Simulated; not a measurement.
The numbers below are computed, except where a source is named.
All-electron atom: At+ in [Hg] 6p4 (the NIST ground configuration).

Code: a radial shooting solver on a logarithmic mesh with Libxc functionals. Model: scalar-relativistic Kohn-Sham, PBE, spin-polarised, spherical densities, finite nucleus; open shells are filled with parallel spins first (spin-orbit coupling, left out, can overturn this in heavy ions); Fermi nuclear charge, rms radius 5.5391 fm.

Energy parts (hartree):
part                       energy
total                 -22859.5768
kinetic                26096.9415
electron-nucleus      -57236.1069
Hartree                 8690.3674
exchange-correlation    -410.7788

Orbitals (lengths in bohr, moments of r in powers of bohr):
| orbital | occ. | eigenvalue (hartree) | <1/r> | <r^2> |
|---|---|---|---|---|
| 1s up | 1 | -3523.016 | 107.2 | 0.0003253 |
| 1s down | 1 | -3523.015 | 107.2 | 0.0003253 |
| 2s up | 1 | -639.0227 | 25.21 | 0.004911 |
| 2s down | 1 | -639.0221 | 25.21 | 0.004911 |
| 2p up | 3 | -543.7774 | 21.86 | 0.004236 |
| 2p down | 3 | -543.7764 | 21.86 | 0.004236 |
| 3s up | 1 | -156.1697 | 9.337 | 0.03151 |
| 3s down | 1 | -156.1688 | 9.337 | 0.03151 |
| 3p up | 3 | -129.1323 | 8.373 | 0.03294 |
| 3p down | 3 | -129.1313 | 8.373 | 0.03294 |
| 3d up | 5 | -102.7536 | 7.833 | 0.02731 |
| 3d down | 5 | -102.7527 | 7.833 | 0.02731 |
| 4s up | 1 | -37.03251 | 4.040 | 0.1489 |
| 4s down | 1 | -37.03107 | 4.040 | 0.1489 |
| 4p up | 3 | -28.17350 | 3.612 | 0.1713 |
| 4p down | 3 | -28.17197 | 3.612 | 0.1713 |
| 4d up | 5 | -18.29026 | 3.255 | 0.1903 |
| 4d down | 5 | -18.28853 | 3.255 | 0.1903 |
| 4f up | 7 | -7.47845 | 2.883 | 0.2071 |
| 4f down | 7 | -7.47651 | 2.883 | 0.2071 |
| 5s up | 1 | -7.17824 | 1.741 | 0.6961 |
| 5s down | 1 | -7.17408 | 1.741 | 0.6961 |
| 5p up | 3 | -4.62389 | 1.498 | 0.9013 |
| 5p down | 3 | -4.61985 | 1.499 | 0.9002 |
| 5d up | 5 | -1.78763 | 1.169 | 1.449 |
| 5d down | 5 | -1.77850 | 1.174 | 1.433 |
| 6s up | 1 | -1.04178 | 0.6684 | 4.167 |
| 6s down | 1 | -0.99759 | 0.6751 | 4.122 |
| 6p up | 3 | -0.55318 | 0.5133 | 6.871 |
| 6p down | 1 | -0.50283 | 0.5110 | 7.040 |

The highest occupied level is 6p down at -13.683 eV. Summed over all electrons, <r^2> = 63.85 bohr^2, which gives a Langevin (diamagnetic) susceptibility term of -50.6 x 10^-6 cm^3/mol. The electron density at the nucleus is 3.807e+06 e/bohr^3 (large components only). Spin moment in Bohr magnetons: 2. The density falls to 0.001 e/bohr^3 at r = 4.32 bohr. The spin density at the nucleus is -14.18 e/bohr^3 (1s -0.97, 2s 0.33, 3s 0.34, 4s 0.17, 5s 0.90, 6s -14.95). For comparison, the ionisation energy in NIST's Atomic Spectra Database is 17.88 eV (semi-empirical). In exact Kohn-Sham theory the highest level is minus the ionisation energy, but local and semilocal functionals leave it too shallow, through self-interaction and a potential that decays too fast; potentials with the right tail come closer.

The run behind this took 0.28 s (wall time) on one thread (processor not recorded).
